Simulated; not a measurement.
Reactions of `ClC1=N[SiH2]1`.

Isolated molecules relaxed with PBE0-D4/def2-TZVP; ΔE leaves out vibrations. CBS: MP2 limit from def2 TZ/QZ plus the TZ coupled-cluster correction, frozen cores. This one scheme is used for every species, atoms too. Functionals use def2-TZVPP. Open shells (•) are unrestricted, without spin–orbit coupling. Spin–orbit coupling would lower the free atoms: a little for C, Cl, Si. def2 core potentials past Kr. Bonds to In are less sure, by a few kJ/mol each and by 10 to 20 or more in all where they break to atoms, as the def2 sets lack core-valence functions. One conformer a species, not always the lowest.

```json
{"reaction": "`ClC1=N[SiH2]1` → `N#C[SiH2]Cl`", "r2SCAN-D4 (kcal/mol)": "-55.5"}
{"reaction": "`ClC1=N[SiH2]1` → C• + Cl• + 2 H• + N• + Si•", "r2SCAN-D4 (kcal/mol)": "487.9"}
{"reaction": "`ClC1=N[SiH2]1` + CH₄ → `CC1=N[SiH2]1` + HCl", "r2SCAN-D4 (kcal/mol)": "-3.4"}
{"reaction": "`ClC1=N[SiH2]1` + H₂S → `SC1=N[SiH2]1` + HCl", "r2SCAN-D4 (kcal/mol)": "-7.9"}
{"reaction": "`ClC1=N[SiH2]1` + `[OH][InH][SH]` → `O[SiH]1N=C1Cl` + `[SH][InH2]`", "r2SCAN-D4 (kcal/mol)": "-18.5"}
{"reaction": "`ClC1=N[SiH2]1` + `NC(F)(F)[SiH3]` → `N[SiH]1N=C1Cl` + `FC(F)[SiH3]`", "r2SCAN-D4 (kcal/mol)": "-22.9"}
```

Question: Give the CCSD(T)/CBS values in the same order. (An estimate is asked.)

Answer: The calculation gave: -62.0, 483.3, -5.6, -7.6, -16.8, -24.6 kcal/mol.

Largest T1 diagnostic: 0.016, for `SC1=N[SiH2]1`.

Wall times of runs on species here (2 to 10 atoms): PBE0-D4/def2-TZVPP single point (13 runs), 0.2 to 3.8 s each; PBE0-D4/def2-TZVP vibrational analysis (12 runs), 1.5 s to 2.5 min each. They ran on 2 to 4 threads of various AMD EPYC, Arm Neoverse and Intel Xeon processors (where recorded). Some hosts were shared, and the program was a development build.
